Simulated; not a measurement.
input.yaml

```yaml
crystal:
  periodic: [false, false, false]
  atoms:
    - { symbol: Si, position_ang: [0.013806, 0.330074, 0.233408] }
    - { symbol: "N", position_ang: [-0.213377, 0.133004, 1.960857] }
    - { symbol: H, position_ang: [-1.141337, 0.180019, 2.331237] }
    - { symbol: H, position_ang: [0.445258, 0.561054, 2.579335] }
    - { symbol: F, position_ang: [1.542844, 0.325809, -0.09386] }
    - { symbol: F, position_ang: [-0.563771, 1.673515, -0.342491] }
    - { symbol: F, position_ang: [-0.725054, -0.80395, -0.556459] }
    - { symbol: P, position_ang: [1.894042, -2.450446, 0.812153] }
    - { symbol: H, position_ang: [1.649324, -3.740496, 1.301424] }
    - { symbol: H, position_ang: [1.190484, -2.632397, -0.381134] }
    - { symbol: H, position_ang: [0.852882, -1.827385, 1.52863] }
basis:
  gaussian: { orbitals: "6-31G*" }
hamiltonian:
  xc: hf
relax:
  f_tol: 0.03
  max_steps: 50
```

Command:

```bash
$ dft run input.yaml --threads 2 --pin off --max-ram 3072MiB --backend cpu --events-out ev --progress --plain --runs-dir out
```

Hardware: 2 threads of Arm Neoverse N1, on a shared host.

Roughly how long does this run take, and how much memory?

2.5 min, with a peak of 0.23 GiB, for 46 ionic steps.
